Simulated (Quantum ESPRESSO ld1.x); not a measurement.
Problem. Species: At0.7+. Configuration: [Ar] 3d10 4s(up 1, down 0.3) 4p6 4d10 4f14 5s2 5p6 5d10 6s2 6p5 (fractional occupations, a model configuration). Method: scalar-relativistic Kohn-Sham, LDA (Slater exchange, VWN5 correlation), spin-polarised, spherical densities, point nucleus; open shells are filled with parallel spins first; computed with ld1.x of Quantum ESPRESSO 7.5. Some entries of the table are withheld. Estimate them.

orbital  occ.  eigenvalue (hartree)  <r^2> (bohr^2)
1s up       1              -3524.46       0.0003251
1s down     1              -3524.42       0.0003251
2s up       1              -639.888        0.004910
2s down     1              -639.866        0.004910
2p up       3              -544.430        0.004238
2p down     3              -544.410        0.004238
3s up       1              -156.866         0.03152
3s down     1              -156.843         0.03152
3p up       3              -129.795         0.03295
3p down     3              -129.771         0.03295
3d up       5              -103.460         0.02731
3d down     5              -103.437         0.02731
4s up       1              -37.5747          0.1484
4s down   0.3              -37.5253          0.1484
4p up       3              -28.6833          0.1705
4p down     3              -28.6371          0.1706
4d up       5              -18.8056          0.1886
4d down     5              -18.7627          0.1888
4f up       7              -8.00203          0.2018
4f down     7              -7.96324          0.2022
5s up       1              -7.38854          0.6813
5s down     1              -7.37838          0.6819
5p up       3                   (1)          0.8773
5p down     3                   (2)          0.8777
5d up       5              -1.86990           1.372
5d down     5              -1.86126           1.369
6s up       1              -1.00814           3.965
6s down     1              -0.98916           3.959
6p up       3              -0.49237           6.653
6p down     2              -0.47264           6.737

Solution. 
(1) 5p up eigenvalue (hartree): -4.77456
(2) 5p down eigenvalue (hartree): -4.76600

The run behind this took 0.98 s on one thread (processor not recorded).
